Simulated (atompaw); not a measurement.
# Building the PAW (atompaw) potential for Pa (PBE, scalar-relativistic).

The input file (atompaw 4.2.0.5):

```
Pa 91
GGA-PBE scalarrelativistic loggrid 2001 logderivrange -5 5 251
7 7 6 5 0 0
7 0 1
7 1 1
6 2 1
5 3 2
0 0 0
c
c
c
c
c
v
v
c
c
c
c
v
v
c
c
c
v
c
v
3
3.00 2.95 2.90 2.95
n
n
y
0.25
n
y
3.4
n
custom polynom2 7 10 vanderbiltortho besselshape
bessel
1.90
2.15
2.75
3.00
3.00
3.00
1.75
3.00
PWSCFOUT
UPFDX 0.0125d0 UPFXMIN -7.d0 UPFZMESH 91.d0
END
```

Command:

```bash
atompaw < Pa.input > Pa.log
```

Output (summary file):

```
Completed calculations for Pa (AE)

 Exchange-correlation type: GGA, Perdew-Burke-Ernzerhof

 Radial integration grid is logarithmic
 r0 =   7.6178356E-05 h =   6.9322304E-03   n =      2001 rmax =   8.0000000E+01

 Scalar relativistic calculation

 AEatom converged in  36 iterations
   nz     =  91.00
   delta  =       3.030755509434E-14

 All Electron Orbital energies:
  n  l      occupancy      energy
  1  0      2.0000000E+00 -8.3094704E+03
  2  0      2.0000000E+00 -1.5472072E+03
  3  0      2.0000000E+00 -3.8919155E+02
  4  0      2.0000000E+00 -9.8497666E+01
  5  0      2.0000000E+00 -2.1754490E+01
  6  0      2.0000000E+00 -3.4568872E+00
  7  0      1.0000000E+00 -3.6565254E-01
  2  1      6.0000000E+00 -1.2893136E+03
  3  1      6.0000000E+00 -3.1743668E+02
  4  1      6.0000000E+00 -7.5061108E+01
  5  1      6.0000000E+00 -1.4571307E+01
  6  1      6.0000000E+00 -1.7450777E+00
  7  1      1.0000000E+00 -1.3157336E-01
  3  2      1.0000000E+01 -2.5435217E+02
  4  2      1.0000000E+01 -5.1181625E+01
  5  2      1.0000000E+01 -6.9413649E+00
  6  2      1.0000000E+00 -2.4934120E-01
  4  3      1.4000000E+01 -2.5740033E+01
  5  3      2.0000000E+00 -2.6910569E-01

 Total energy
   Total                    :   -54411.60015340176324

 ---
 Completed calculations for Pa (SC)

 Exchange-correlation type: GGA, Perdew-Burke-Ernzerhof

 Radial integration grid is logarithmic
 r0 =   7.6178356E-05 h =   6.9322304E-03   n =      2001 rmax =   8.0000000E+01

 Scalar relativistic calculation

 SCatom converged in   4 iterations
   nz     =  91.00
   delta  =       2.114338384563E-15

 Valence Electron Orbital energies:
  n  l      occupancy      energy
   6  0      2.0000000E+00 -3.4568872E+00
   7  0      1.0000000E+00 -3.6565254E-01
   6  1      6.0000000E+00 -1.7450777E+00
   7  1      1.0000000E+00 -1.3157336E-01
   6  2      1.0000000E+00 -2.4934120E-01
   5  3      2.0000000E+00 -2.6910569E-01

 Total energy
   Total                    :   -54411.60015339526581
   Valence                  :     -995.39824939213145

 PAW parameters:
       lmax =            3
         rc =    3.0133648230640806
        irc =         1528
   rc_shape =    2.9513423873679718
    rc_vloc =    2.9107049196999348
    rc_core =    2.9513423873679718
   Vloc: truncated form - Vps(r)=A.sin(qr)/r for r<rc
   Projector type: improved polynomial pseudization + Vanderbilt ortho.
   Bessel compensation charge shape zeroed at   2.9513E+00

 Number of basis functions     8
 No.   n  nodes  l      Energy         Cp coeff         Occ
  1    6    5    0   -0.3456887E+01 -0.8025016E+00  0.2000000E+01
  2    7    6    0   -0.3656525E+00 -0.2476490E+02  0.1000000E+01
  3    6    4    1   -0.1745078E+01 -0.5411303E+01  0.6000000E+01
  4    7    5    1   -0.1315734E+00  0.1228789E+03  0.1000000E+01
  5    6    3    2   -0.2493412E+00 -0.5235689E+03  0.1000000E+01
  6  999    4    2    0.2500000E+00 -0.4866417E+02  0.0000000E+00
  7    5    1    3   -0.2691057E+00  0.7178188E+00  0.2000000E+01
  8  999    2    3    0.3400000E+01 -0.1275371E+01  0.0000000E+00

 Eigenvalues of overlap operator (in the basis of projectors):
    1        3.23291402E-01
    2        3.81312739E-01
    3        1.29156318E+00
    4        1.93299343E+00
    5        9.76978650E+00
    6        3.14389018E+03
    7        4.63831161E+03
    8        1.33166734E+04

 Orbital leakage outside PAW augmentation regions
   orb  is_core?  %out_of_sphere
   1 0    T           0.00
   2 0    T           0.00
   3 0    T           0.00
   4 0    T          -0.00
   5 0    T           0.00
   6 0    F           0.67
   7 0    F          78.40
   2 1    T           0.00
   3 1    T           0.00
   4 1    T           0.00
   5 1    T           0.00
   6 1    F           4.87
   7 1    F          95.03
   3 2    T           0.00
   4 2    T           0.00
   5 2    T           0.00
   6 2    F          47.72
   4 3    T           0.00
   5 3    F           6.10

 Summary of PAW energies
   Total valence energy     :   -995.39855722802793
   Smooth energy            :     28.47644212840298
   One center               :  -1023.87499935643086
   Smooth kinetic           :     16.07654406048101
   Vloc energy              :     11.91853107196648
   Smooth exch-corr         :     -6.96887706035431
   One-center xc            :   -918.27451808215028
```

The run took about 16 s on one core of a shared server CPU.
